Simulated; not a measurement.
Consider the cleavage of the P–Si bond: `O[SiH]([SiH3])P` + `OCS` → `OCSP` + `O[SiH2][SiH3]`.

Isolated molecules relaxed with PBE0-D4/def2-TZVP; ΔE leaves out vibrations. CCSD(T)/CBS adds triple-zeta CCSD(T) − MP2 to the extrapolated MP2 energy (def2 sets, frozen cores). Functionals use def2-TZVPP. One conformer a species, not always the lowest.

`O[SiH]([SiH3])P`:

Cartesian coordinates in Å:
```
O 2.086 -0.366 0.000
Si 0.627 0.282 0.431
Si -0.954 -1.422 0.200
P 0.176 2.099 -0.835
H 2.847 0.218 0.004
H 0.652 0.799 1.833
H -0.637 -2.607 1.042
H -1.031 -1.843 -1.225
H -2.281 -0.884 0.609
H -0.433 1.379 -1.896
H -1.052 2.346 -0.162
```

`OCS`:

Cartesian coordinates in Å:
```
O -0.543 -0.193 -1.101
C 0.330 0.153 -0.056
S 0.210 -1.033 1.284
H -0.480 0.485 -1.781
H 1.382 0.111 -0.365
H 0.122 1.156 0.330
H -1.020 -0.677 1.689
```

`OCSP`:

Z-matrix (Å, degrees):
```
C
S 1 1.829
O 1 1.387 2 115.4
H 1 1.091 2 104.6 3 -117.6
H 1 1.095 2 107.3 3 126.4
P 2 2.093 1 103.9 3 -69.3
H 3 0.962 1 108.6 2 67.3
H 6 1.425 2 100.3 1 51.7
H 6 1.424 2 99.3 1 -44.0
```

`O[SiH2][SiH3]`:

```xyz
9

O     1.710    0.319   -1.124
Si    0.137    0.677   -0.758
Si   -0.751   -0.758    0.874
H     2.349    0.347   -0.411
H    -0.001    2.083   -0.277
H    -0.606    0.541   -2.035
H    -2.146   -0.356    1.200
H     0.062   -0.680    2.121
H    -0.755   -2.172    0.410
```

```json
{"level": "ωB97X-V", "ΔE (kJ/mol)": "11.0"}
{"level": "CCSD/CBS(def2)", "ΔE (kJ/mol)": "12.4"}
```

**Question.** What does CCSD(T)/CBS give? (An estimate is asked.)

**Answer.** The program gave: +11.1 kJ/mol. The listed levels differ from it by -0.1, 1.3 kJ/mol.

Largest T1 diagnostic among the species: 0.014.

CCSD(T)/CBS has its own doubt, a few kJ/mol and more with outer-core shells, so smaller differences from it don't rank the levels.

Wall-clock times of runs on species here (7 to 11 atoms): PBE0-D4/def2-TZVPP single point (4 runs), 1.2 to 7 s each on 2 to 4 threads; wB97X-V/def2-TZVPP single point (4 runs), 3 to 16 s each on 2 to 4 threads; CCSD(T)/def2-TZVPP single point (4 runs), 2.4 s to 1.9 min each on 2 to 4 threads, plus one NVIDIA H100 GPU for one of the runs; PBE0-D4/def2-TZVP vibrational analysis (3 runs), 35 s to 4.5 min each on 2 threads. They ran on various AMD EPYC, Arm Neoverse and Intel Xeon processors. The hosts and some GPUs were shared, and the program was a development build.
